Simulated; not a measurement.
Polarisabilities and homonuclear dispersion coefficients (atomic units). Calculated with a radial shooting solver on a logarithmic mesh with Libxc functionals: scalar-relativistic Kohn-Sham, LDA (Slater exchange, Perdew-Wang correlation), spin-unpolarised, spherical densities, finite nucleus; Fermi nuclear charge, rms radius of each element as measured or else 0.836 A^(1/3) + 0.57 fm. Response by self-consistent Sternheimer equations with the Hartree and adiabatic LDA kernel, the relativistic mass of each level held fixed and spin-orbit coupling left out. For heavy and open-shell atoms this level of theory can miss by tens of per cent. "Uncoupled" leaves out the induced potential. Quadrupole and octupole values are given only where no p, d or f shell is open.

species      configuration  alpha1 (bohr^3)  alpha1, uncoupled     C6  recommended alpha1
Zr            [Kr] 4d2 5s2            110.4              228.6   1499          112 +/- 13
Sb2+     [Kr] 4d10 5s2 5p1            15.13              26.52  94.60                   -
Ag2+              [Kr] 4d9            6.284              9.560  32.75                   -
Sc+           [Ar] 3d1 4s1            52.26              74.38  340.5                   -
Sb       [Kr] 4d10 5s2 5p3            50.82              77.99  563.1            43 +/- 2
Te+      [Kr] 4d10 5s2 5p3            22.93              37.51  195.4                   -
Br3+     [Ar] 3d10 4s2 4p2            5.915              9.543  22.43                   -

Recommended values: Schwerdtfeger and Nagle, table of static dipole polarisabilities (2023 update), measured or computed.

Beside tabulated values, note that spin-unpolarised runs miss the spin-polarisation part of the exchange energy of open shells.

Run times: 7 timed runs behind this took 0.34 to 3.1 s of wall time each (median 0.56 s), on one thread (processor not recorded).
